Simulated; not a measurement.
Isolated molecules relaxed with PBE0-D4/def2-TZVP; ΔE leaves out vibrations. CBS: MP2 limit from def2 TZ/QZ plus the TZ coupled-cluster correction, frozen cores. This one scheme is used for every species. DFT in def2-TZVPP. For Ga outer-core shells are correlated without core-valence functions, which leaves a few kJ/mol of doubt a bond. Scalar relativity is left out up to krypton. One conformer a species, not always the lowest.

Consider the ligand exchange at a B–C bond: `B[CH2][Ga]([CH3])[F]` + `O[Si](O)(O)O` → `BO[Si](O)(O)O` + `[CH3][Ga]([CH3])[F]`.

`B[CH2][Ga]([CH3])[F]`:

```xyz
12

B     1.744   -0.054   -1.091
C     1.368   -0.711    0.221
Ga   -0.275    0.311    0.704
C    -2.131    0.195    0.126
F     0.053    1.488    1.978
H     2.463    0.905   -1.113
H     1.252   -0.425   -2.121
H     2.015   -0.542    1.083
H     0.990   -1.736    0.166
H    -2.790    0.157    0.995
H    -2.382    1.092   -0.445
H    -2.306   -0.678   -0.503
```

`O[Si](O)(O)O`:

Z-matrix (Å, degrees):
```
Si
O 1 1.631
O 1 1.631 2 106.4
O 1 1.631 2 106.4 3 -124.1
O 1 1.631 2 115.9 3 118.0
H 2 0.958 1 116.6 3 -36.8
H 3 0.958 1 116.6 2 160.8
H 4 0.958 1 116.6 2 36.8
H 5 0.958 1 116.6 2 81.2
```

`BO[Si](O)(O)O`:

```xyz
11

B    -0.657    0.652   -1.836
O    -0.362   -0.342   -0.978
Si    0.127   -0.337    0.592
O    -0.514    0.875    1.463
O    -0.414   -1.679    1.323
O     1.753   -0.247    0.484
H    -0.968    0.363   -2.956
H    -0.605    1.801   -1.475
H    -0.211    1.763    1.271
H    -0.400   -2.492    0.817
H     2.251   -0.358    1.295
```

`[CH3][Ga]([CH3])[F]`:

Cartesian coordinates in Å:
```
C 1.058 0.883 1.179
Ga 0.385 -0.202 -0.300
C -1.404 -0.692 -0.915
F 1.677 -0.900 -1.294
H 0.601 1.875 1.174
H 0.812 0.414 2.136
H 2.140 0.987 1.108
H -1.342 -1.251 -1.849
H -1.907 -1.311 -0.168
H -2.019 0.197 -1.071
```

```
             level  ΔE (kcal/mol)
            PBE-D4          -20.9
SCS-MP2/def2-QZVPP          -23.0
```

Question: What does CCSD(T)/CBS give? (Best estimate.)

Answer: the program gave: -22.1 kcal/mol. The listed levels differ from it by 1.2, -0.9 kcal/mol.

Largest T1 diagnostic among the species: 0.013.

In def2-TZVPP, CCSD(T) changes the Hartree–Fock value by +3.8 kcal/mol (the triples alone add +0.5 kcal/mol) and MP2 changes it by +4.3 kcal/mol.

CCSD(T)/CBS has its own doubt, a few kJ/mol and more with outer-core shells, so smaller differences from it don't rank the levels.

Wall times of runs on species here (9 to 12 atoms): PBE-D4/def2-TZVPP single point (4 runs), 1.2 to 4.8 s each on 2 to 4 threads; PBE0-D4/def2-TZVPP single point (4 runs), 1.5 to 5 s each on 2 to 4 threads; MP2/def2-QZVPP single point (3 runs), 11 to 25 s each on 4 threads; PBE0-D4/def2-TZVP relaxation (4 runs), 7.5 to 77 s each on 2 to 4 threads; CCSD(T)/def2-TZVPP single point (4 runs), 10 s to 4.6 min each on 2 to 4 threads, plus one NVIDIA H100 GPU for one of the runs; PBE0-D4/def2-TZVP vibrational analysis (3 runs), 67 s to 4.1 min each on 2 to 4 threads. They ran on Arm Neoverse V1 or Arm Neoverse V2 (where recorded). Some hosts and some GPUs were shared with other jobs. The program was a development build.
